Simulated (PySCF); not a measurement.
Isomers of C3H6O2Si, one GFN2-xTB conformer each. Single-point energies are computed at PBE0/pcSseg-1 (PySCF, gas phase, no added dispersion term), electronic only.

```
         SMILES  GFN2-xTB relative energy (kJ/mol)
C=C[SiH2]C(=O)O                              127.4
O[SiH](O)C1=CC1                                0.0
```

Conformers: `[CH2:1]=[CH:2][SiH2:3][C:4](=[O:5])[OH:6]` with C1–C2–Si3–C4 175°, C2–Si3–C4–O5 10°, Si3–C4–O6–H -179°; `[OH:1][SiH:2]([OH:3])[C:4]1=[CH:5][CH2:6]1` with H–O1–Si2–O3 -30°, O1–Si2–O3–H 176°, O1–Si2–C4–C5 -132°.

Task: What does PBE0/pcSseg-1 give for the same structures?

Result: 
| SMILES | PBE0/pcSseg-1 E (Eh) | PBE0/pcSseg-1 (kJ/mol) | GFN2-xTB (kJ/mol) | point group |
| --- | --- | --- | --- | --- |
| O[SiH](O)C1=CC1 | -557.41020 | 0.0 | 0.0 | C1 |
| C=C[SiH2]C(=O)O | -557.39231 | 47.0 | 127.4 | near Cs |

Both levels put the same isomer lowest. As drawn, the lower has a three-membered ring and an Si–O bond, which the higher lacks; the higher has a C=O bond and a C(=O)–O unit, which the lower lacks.

Task: Which frontier levels, dipoles and rotational constants go with these structures?

Result: 
```
         SMILES  HOMO (eV, PBE0/pcSseg-1)  LUMO (eV)  dipole (D)     A, B, C (MHz)
O[SiH](O)C1=CC1                     -7.33      -0.62        2.23  5462, 1906, 1540
C=C[SiH2]C(=O)O                     -7.83      -0.94        1.29  7096, 1520, 1275
```

Timing: of two timed runs behind this (PBE0/pcSseg-1 NMR shielding; inputs of 12 atoms), the shorter needed 11 s of wall time and the longer 26 s, on one thread of AMD EPYC 9B45 or Arm Neoverse N1. The hosts were shared with other jobs.
